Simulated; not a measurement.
Results of a calculation; reference values are marked as such.
Species: the astatine ion At10+. Configuration: [Xe] 4f14 5d7 (the NIST ground configuration). Level of theory: scalar-relativistic Kohn-Sham, r2SCAN, spin-polarised, spherical densities, finite nucleus; open shells are filled with parallel spins first (spin-orbit coupling, left out, can overturn this in heavy ions); meta-GGA in the generalised Kohn-Sham scheme; Fermi nuclear charge, rms radius 5.5391 fm (a radial shooting solver on a logarithmic mesh with Libxc functionals).

X-ray form factor f0, the Fourier transform of the density (f0(0) = 75):

sin(theta)/lambda (1/angstrom),f0 (electrons)
0.05,74.610
0.1,73.467
0.15,71.652
0.2,69.285
0.25,66.510
0.3,63.478
0.4,57.186
0.5,51.248
0.6,46.060
0.8,37.936
1,31.813
1.25,25.757
1.5,21.177
2,15.831

The calculation behind this took 0.22 s of wall time on one thread (processor not recorded).
